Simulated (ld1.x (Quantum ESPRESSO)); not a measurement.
**LDA (PZ) ultrasoft dataset for barium (Ba), scalar-relativistic all-electron reference.**

Input for ld1.x (Quantum ESPRESSO) 7.5:

```
&input
   title='Ba', zed=56., rel=1, dft='PZ', iswitch=3,
   config='[Xe] 5d0 6s0 6p0',
   nld=3, rlderiv=4.95, eminld=-5.0, emaxld=5.0, deld=0.02
 /
 &inputp
   pseudotype=3, tm=.true., lloc=-1, rcloc=4.10,
   nlcc=.true., new_core_ps=.true.,
   file_pseudopw='Ba.UPF', file_wfcaegen='ae.wfc', file_wfcncgen='nc.wfc', file_beta='beta', file_chi='chi', file_wfcusgen='us.wfc'
 /
6
5S  1  0   2.00   0.00  3.00  3.35  0.0
6S  2  0   0.00   0.00  3.00  3.35  0.0
5P  2  1   6.00   0.00  2.40  2.90  0.0
6P  3  1   0.00   0.00  2.40  2.90  0.0
5D  3  2   0.00   0.00  3.45  4.55  0.0
5D  3  2   0.00   2.85  3.45  4.55  0.0
 &test
   configts(1)='5s2 5p6 5d0 6s0 6p0'
 /
```

Command:

```bash
ld1.x < Ba.in > Ba.out
```

Resulting log (shortened: banner, matrices, multipoles, cross overlaps and the repeated all-electron block are left out):

```
[... start of the log left out ...]
      Wfc   5D  rcut= 3.489  Using Troullier-Martins method
      Wfc-us  5D rcutus= 4.594  Estimated cut-off energy=     5.50 Ry

       Warning: n=1, l=0 expected 0 nodes, found 1
       Setting wfc to zero for this iteration
       (This warning will only be printed once per wavefunction)

       Zero norm: self consistency problem; state:  1 (l=  0, j=0.0)

     ------------------- End of pseudopotential generation -------------------

     Computing logarithmic derivative in   4.92054
       Zero norm: self consistency problem; state:  1 (l=  0, j=0.0)
       Zero norm: self consistency problem; state:  1 (l=  0, j=0.0)

       Warning: n=2, l=1 expected 0 nodes, found 1
       Setting wfc to zero for this iteration
       (This warning will only be printed once per wavefunction)

       Zero norm: self consistency problem; state:  2 (l=  1, j=0.0)
       Zero norm: self consistency problem; state:  1 (l=  0, j=0.0)
       Zero norm: self consistency problem; state:  1 (l=  0, j=0.0)
       Zero norm: self consistency problem; state:  2 (l=  1, j=0.0)
       Zero norm: self consistency problem; state:  1 (l=  0, j=0.0)
       Zero norm: self consistency problem; state:  2 (l=  1, j=0.0)
       Zero norm: self consistency problem; state:  1 (l=  0, j=0.0)
       Zero norm: self consistency problem; state:  2 (l=  1, j=0.0)
       Zero norm: self consistency problem; state:  1 (l=  0, j=0.0)
       Zero norm: self consistency problem; state:  2 (l=  1, j=0.0)

 %%%%%%%%%%%%%%%%%%%%%%%%%%%%%%%%%%%%%%%%%%%%%%%%%%%%%%%%%%%%%%%%%%%%%%%%%%%%%%
     Error in routine run_pseudo (1):
     Errors in PS-KS equation
 %%%%%%%%%%%%%%%%%%%%%%%%%%%%%%%%%%%%%%%%%%%%%%%%%%%%%%%%%%%%%%%%%%%%%%%%%%%%%%

     stopping ...
```

The run stopped because the pseudo-atom solver did not find the valence states with the expected number of nodes, which is the usual sign of a ghost state.

The run took about 0.59 s on one core of a shared server CPU.
